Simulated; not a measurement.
## Molecular dynamics of FH3O2Si

Input file:

```yaml
crystal:
  periodic: [false, false, false]
  atoms:
    - { symbol: Si, position_ang: [-0.226386, 0.042717, 0.400578] }
    - { symbol: H, position_ang: [0.989469, 0.140953, 1.494256] }
    - { symbol: O, position_ang: [1.654536, 0.017765, 0.358066] }
    - { symbol: H, position_ang: [1.927654, -0.927011, 0.290425] }
    - { symbol: F, position_ang: [-0.568848, 1.212732, -0.701651] }
    - { symbol: O, position_ang: [-0.461815, -1.446261, -0.35312] }
    - { symbol: H, position_ang: [-1.293412, -1.902995, -0.137555] }
basis:
  gaussian: { orbitals: def2-SVP }
hamiltonian:
  xc: pbe
md:
  timestep: 0.5
  n_steps: 200
  ensemble: nve
  temperature: 100.0
  initial_velocities: maxwell_boltzmann
  seed: 8027
```

Command:

```bash
$ dft run input.yaml --threads 1 --pin off --max-ram 2048MiB --backend cpu --events-out ev --progress --plain --runs-dir out
```

It starts at the highest image of a converged band. Of that band: Neighbouring images differ by up to 1.5 eV, so the band resolves the path poorly. A vibrational analysis at the climbing image gives one clearly imaginary mode, 1263i cm⁻¹: a first-order saddle point.

Output, in part (one step line in 7, the closing report, with atoms numbered from 0):

```
md step     0: t =     0.00 fs  T =   100.0 K  F+E_penalty+E_count = -14719.55688820 eV  E_kin = 0.064630 eV  conserved = -14719.49225820 eV  (27 SCF iters)
md step     7: t =     3.50 fs  T =    75.9 K  F+E_penalty+E_count = -14719.54099519 eV  E_kin = 0.049033 eV  conserved = -14719.49196248 eV  (31 SCF iters)
md step    14: t =     7.00 fs  T =    82.0 K  F+E_penalty+E_count = -14719.54465029 eV  E_kin = 0.052976 eV  conserved = -14719.49167451 eV  (31 SCF iters)
md step    21: t =    10.50 fs  T =   221.5 K  F+E_penalty+E_count = -14719.63469022 eV  E_kin = 0.143159 eV  conserved = -14719.49153110 eV  (30 SCF iters)
md step    28: t =    14.00 fs  T =   808.0 K  F+E_penalty+E_count = -14720.01363411 eV  E_kin = 0.522241 eV  conserved = -14719.49139351 eV  (28 SCF iters)
md step    35: t =    17.50 fs  T =  2271.4 K  F+E_penalty+E_count = -14720.96067050 eV  E_kin = 1.468037 eV  conserved = -14719.49263394 eV  (29 SCF iters)
md step    42: t =    21.00 fs  T =  3617.2 K  F+E_penalty+E_count = -14721.83243881 eV  E_kin = 2.337797 eV  conserved = -14719.49464221 eV  (28 SCF iters)
md step    49: t =    24.50 fs  T =  3392.4 K  F+E_penalty+E_count = -14721.68598682 eV  E_kin = 2.192494 eV  conserved = -14719.49349258 eV  (28 SCF iters)
md step    56: t =    28.00 fs  T =  2407.6 K  F+E_penalty+E_count = -14721.04862976 eV  E_kin = 1.556036 eV  conserved = -14719.49259342 eV  (27 SCF iters)
md step    63: t =    31.50 fs  T =  1723.8 K  F+E_penalty+E_count = -14720.60705112 eV  E_kin = 1.114075 eV  conserved = -14719.49297647 eV  (26 SCF iters)
md step    70: t =    35.00 fs  T =  1088.0 K  F+E_penalty+E_count = -14720.19718982 eV  E_kin = 0.703182 eV  conserved = -14719.49400820 eV  (28 SCF iters)
md step    77: t =    38.50 fs  T =  1019.1 K  F+E_penalty+E_count = -14720.14996393 eV  E_kin = 0.658662 eV  conserved = -14719.49130222 eV  (28 SCF iters)
md step    84: t =    42.00 fs  T =  2396.4 K  F+E_penalty+E_count = -14721.04339160 eV  E_kin = 1.548782 eV  conserved = -14719.49460985 eV  (29 SCF iters)
md step    91: t =    45.50 fs  T =  2179.2 K  F+E_penalty+E_count = -14720.90089316 eV  E_kin = 1.408447 eV  conserved = -14719.49244647 eV  (28 SCF iters)
md step    98: t =    49.00 fs  T =  2276.0 K  F+E_penalty+E_count = -14720.96327746 eV  E_kin = 1.470981 eV  conserved = -14719.49229651 eV  (29 SCF iters)
md step   105: t =    52.50 fs  T =  3138.5 K  F+E_penalty+E_count = -14721.52213266 eV  E_kin = 2.028398 eV  conserved = -14719.49373482 eV  (28 SCF iters)
md step   112: t =    56.00 fs  T =  2995.9 K  F+E_penalty+E_count = -14721.43154354 eV  E_kin = 1.936270 eV  conserved = -14719.49527376 eV  (28 SCF iters)
md step   119: t =    59.50 fs  T =  1562.4 K  F+E_penalty+E_count = -14720.50208236 eV  E_kin = 1.009774 eV  conserved = -14719.49230842 eV  (28 SCF iters)
md step   126: t =    63.00 fs  T =   935.2 K  F+E_penalty+E_count = -14720.09652187 eV  E_kin = 0.604414 eV  conserved = -14719.49210780 eV  (30 SCF iters)
md step   133: t =    66.50 fs  T =   997.1 K  F+E_penalty+E_count = -14720.13622261 eV  E_kin = 0.644397 eV  conserved = -14719.49182572 eV  (29 SCF iters)
md step   140: t =    70.00 fs  T =  2267.7 K  F+E_penalty+E_count = -14720.95832172 eV  E_kin = 1.465587 eV  conserved = -14719.49273518 eV  (27 SCF iters)
md step   147: t =    73.50 fs  T =  3594.8 K  F+E_penalty+E_count = -14721.81744604 eV  E_kin = 2.323318 eV  conserved = -14719.49412788 eV  (27 SCF iters)
md step   154: t =    77.00 fs  T =  3379.8 K  F+E_penalty+E_count = -14721.67760238 eV  E_kin = 2.184354 eV  conserved = -14719.49324789 eV  (26 SCF iters)
md step   161: t =    80.50 fs  T =  2103.2 K  F+E_penalty+E_count = -14720.85150050 eV  E_kin = 1.359290 eV  conserved = -14719.49221045 eV  (26 SCF iters)
md step   168: t =    84.00 fs  T =  1199.3 K  F+E_penalty+E_count = -14720.26708446 eV  E_kin = 0.775124 eV  conserved = -14719.49196012 eV  (27 SCF iters)
md step   175: t =    87.50 fs  T =  1164.8 K  F+E_penalty+E_count = -14720.24517391 eV  E_kin = 0.752816 eV  conserved = -14719.49235795 eV  (29 SCF iters)
md step   182: t =    91.00 fs  T =  1705.3 K  F+E_penalty+E_count = -14720.59410134 eV  E_kin = 1.102154 eV  conserved = -14719.49194707 eV  (29 SCF iters)
md step   189: t =    94.50 fs  T =  2820.0 K  F+E_penalty+E_count = -14721.31651410 eV  E_kin = 1.822560 eV  conserved = -14719.49395458 eV  (28 SCF iters)
md step   196: t =    98.00 fs  T =  3056.5 K  F+E_penalty+E_count = -14721.46899008 eV  E_kin = 1.975431 eV  conserved = -14719.49355938 eV  (26 SCF iters)
md step   200: t =   100.00 fs  T =  2909.8 K  F+E_penalty+E_count = -14721.37315508 eV  E_kin = 1.880631 eV  conserved = -14719.49252455 eV  (27 SCF iters)
Total energy: -14721.37318344 eV, -541.0004859864 hartree
Atom 0 at    -0.106519     0.004809     0.379866 Å, force     0.156444     1.050938     0.294181 eV/Å
Atom 1 at    -0.681063     0.344034     2.022977 Å, force     0.624661    -0.683479    -2.606988 eV/Å
Atom 2 at     1.602453     0.095660     0.266164 Å, force    -1.847307    -1.582552     0.650673 eV/Å
Atom 3 at     1.614413    -0.891785     0.401288 Å, force     1.449215     0.266882    -0.170060 eV/Å
Atom 4 at    -0.524265     1.241850    -0.631634 Å, force    -0.466690    -0.486639     0.672590 eV/Å
Atom 5 at    -0.534452    -1.521358    -0.353223 Å, force    -1.840991     1.435750     1.880882 eV/Å
Atom 6 at    -1.510124    -1.678324    -0.059411 Å, force     1.924668    -0.000900    -0.721279 eV/Å
Dipole moment:    -0.375776    -0.458082     0.342321 e Å
```

The run went to its last step. The conserved energy stayed within 0.56 meV per atom of its start (net change -0.038 meV per atom), so the integration is sound. The kinetic energy rose, since the run started high on the potential surface and went downhill. A run of 0.1 ps of so small a system gives no equilibrium averages. The orbitals stay closed-shell, which can raise the energy where a bond breaks towards radicals; this wasn't checked here.

Between its relaxed ends the band would form H2–O3 and break Si1–H2. These pairs go: H2–O3 1.32 → 2.89 Å, Si1–H2 1.64 → 1.77 Å. In the last frame they stand as before the step (other bonds may differ from the relaxed reactants and products). It ends as one piece, FH3O2Si. Pairs count as bonded within 1.25 times the sum of covalent radii (0.12 Å more for H–H).

Last frame:

```xyz
7
Properties=species:S:1:pos:R:3
Si -0.106 0.005 0.380
H -0.681 0.344 2.023
O 1.603 0.096 0.266
H 1.614 -0.892 0.401
F -0.524 1.242 -0.632
O -0.534 -1.521 -0.353
H -1.510 -1.678 -0.059
```

Time of the run: 5.8 min on 1 thread of Arm Neoverse V1, with other jobs on the host, peak memory 0.12 GiB.
